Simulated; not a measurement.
A set of 12 reactions (hydrolysis), with CCSD(T)/CBS values in kJ/mol:

| reaction | ΔE |
| --- | --- |
| `C[Si](N)(F)P` + H₂O → `C[Si](N)(O)F` + PH₃ | -92.9 |
| `OC(F)(F)[SiH3]` + H₂O → `OC(O)(F)[SiH3]` + H–F | 6.5 |
| `C[C](F)(F)[GeH3]` + H₂O → `O[C](F)(F)[GeH3]` + CH₄ | 12.4 |
| `[F][Ge][O][SiH3]` + H₂O → `[OH][Ge][F]` + `O[SiH3]` | 14.9 |
| `CC(S)N[SiH3]` + H₂O → `CC(O)N[SiH3]` + H₂S | 15.9 |
| `[OH][AlH][CH2]O[SiH2]F` + H₂O → `[OH][AlH][OH]` + `CO[SiH2]F` | -161.0 |
| `[NH2][K]` + H₂O → `[OH][K]` + NH₃ | -86.6 |
| `O[SiH2]C(O)(F)F` + H₂O → `O[SiH2]O` + `OC(F)F` | -137.1 |
| `O=CCOCF` + H₂O → `O=CCO` + `OCF` | 0.1 |
| `BrC1CCCC1` + H₂O → `OC1CCCC1` + HBr | 40.2 |
| `O[SiH](O)C[SiH](O)F` + H₂O → `O[SiH](O)O` + `C[SiH](O)F` | -81.0 |
| `OBCCl` + H₂O → `OBCO` + HCl | 45.9 |

Isolated molecules relaxed with PBE0-D4/def2-TZVP; ΔE leaves out vibrations. CBS: MP2 limit from def2 TZ/QZ plus the TZ coupled-cluster correction, frozen cores. This one scheme is used for every species. DFT in def2-TZVPP. For Br, Ge, K outer-core shells are correlated without core-valence functions, which leaves a few kJ/mol of doubt a bond. Scalar relativity is left out up to krypton. Each species was taken in one conformer, which may not be the lowest.

Give the mean, mean absolute and largest difference (level minus CCSD(T)/CBS, kJ/mol) for: PBE-D4, r2SCAN-D4, PBE0-D4, ωB97X-V, ωB97M-V, B2PLYP, PBE, PBE0, SCS-MP2/def2-TZVPP, CCSD(T)/def2-TZVPP, SCS-MP2/def2-QZVPP, HF/CBS(def2), MP2/CBS(def2), CCSD/CBS(def2). (Best estimate.)

The program gave:
```csv
level,mean,mean absolute,largest
PBE-D4,0.7,8.0,14.9
r2SCAN-D4,-4.7,5.7,-16.6
PBE0-D4,-1.0,5.7,-11.4
ωB97X-V,-4.9,5.9,-12.8
ωB97M-V,-3.9,5.0,-11.4
B2PLYP,-7.0,7.8,-12.4
PBE,-2.8,7.8,-16.1
PBE0,-4.2,6.1,-13.5
SCS-MP2/def2-TZVPP,-4.5,4.8,-11.1
CCSD(T)/def2-TZVPP,-3.2,3.9,-6.9
SCS-MP2/def2-QZVPP,-2.8,3.4,-8.7
HF/CBS(def2),-15.6,17.7,-37.0
MP2/CBS(def2),1.5,4.0,11.1
CCSD/CBS(def2),-2.0,2.3,-5.1
```

The largest T1 diagnostic in the set is 0.015, for `[OH][Ge][F]` (customary mark 0.02).

CCSD(T)/CBS is a level of theory with its own doubt, and the functionals carry their triple-zeta basis error, so these figures describe this set and don't rank the functionals.

Wall-clock times of runs on species here (2 to 16 atoms): PBE-D4/def2-TZVPP single point (37 runs), 0.2 to 6 s each on 2 to 4 threads, plus one NVIDIA H100 GPU for 4 of the runs; B97M-V/def2-TZVPP single point (27 runs), 0.45 to 11 s each on 2 to 4 threads, plus one NVIDIA H100 GPU for 2 of the runs; MP2/def2-QZVPP single point (26 runs), 3.6 to 33 s each on 2 to 4 threads, plus one NVIDIA H100 GPU for 4 of the runs; PBE0-D4/def2-TZVP vibrational analysis (27 runs), 0.8 s to 2.2 min each on 2 to 4 threads, plus one NVIDIA H100 GPU for 2 of the runs. They ran on various AMD EPYC, Arm Neoverse and Intel Xeon processors (where recorded). Some hosts and some GPUs were shared, and the program was a development build.
